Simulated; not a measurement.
Results of a calculation; reference values are marked as such.
All-electron atom: Tb V in [Xe] 4f7.

Code: a radial shooting solver on a logarithmic mesh with Libxc functionals. Model: scalar-relativistic Kohn-Sham, BLYP, spin-polarised, spherical densities, finite nucleus; open shells are filled with parallel spins first (spin-orbit coupling, left out, can overturn this in heavy ions); Fermi nuclear charge, rms radius 5.06 fm.

Energy parts (eV):
part                      energy
total                 -318537.32
kinetic                342814.02
electron-nucleus      -775212.60
Hartree                120806.80
exchange-correlation    -6945.54

Orbitals (lengths in bohr, moments of r in powers of bohr; <r^-3> diverges for s and p1/2; r(max) is where P^2 peaks):
orbital  occ.  eigenvalue (eV)   r(max)      <r>      <r^4>  <r^-3>
1s up       1        -51909.78  0.01364  0.02151  1.063e-06       -
1s down     1        -51909.78  0.01364  0.02151  1.063e-06       -
2s up       1        -8649.753  0.07750  0.09151  0.0001682       -
2s down     1        -8649.686  0.07750  0.09150  0.0001681       -
2p up       3        -7692.941  0.06279  0.08088  0.0001261   12100
2p down     3        -7692.894  0.06279  0.08088  0.0001261   12100
3s up       1        -1962.330   0.2198   0.2395   0.006481       -
3s down     1        -1959.390   0.2197   0.2393   0.006455       -
3p up       3        -1667.217   0.2159   0.2383   0.006807    2553
3p down     3        -1664.291   0.2157   0.2380   0.006774    2559
3d up       5        -1281.986   0.1765   0.2167   0.005414   343.0
3d down     5        -1279.738   0.1763   0.2164   0.005375   344.0
4s up       1        -434.0537   0.5042   0.5401     0.1572       -
4s down     1        -427.3853   0.5041   0.5403     0.1576       -
4p up       3        -336.5278   0.5262   0.5713     0.2053   576.7
4p down     3        -329.9616   0.5260   0.5718     0.2065   574.9
4d up       5        -202.5510   0.5450   0.6179     0.3159   65.31
4d down     5        -196.1394   0.5449   0.6195     0.3216   64.91
4f up       7         -56.2832   0.5422   0.7728      1.296   9.617
4f down     0         -50.4986   0.5452   0.7997      1.606   9.271
5s up       1         -94.1470    1.150    1.262      4.612       -
5s down     1         -91.1685    1.162    1.280      4.905       -
5p up       3         -68.9623    1.287    1.440      8.098   90.47
5p down     3         -66.7481    1.305    1.466      8.733   85.17

The highest occupied level is 4f up at -56.283 eV. The spin density at the nucleus is 0.94 e/bohr^3 (1s 0.01, 2s -1.24, 3s -18.89, 4s 4.07, 5s 16.98). The electron density at the nucleus is 7.206e+05 e/bohr^3 (large components only). The density falls to 0.001 e/bohr^3 at r = 3.08 bohr. Spin moment in Bohr magnetons: 7.

The calculation behind this took 0.27 s of wall time on one thread (processor not recorded).
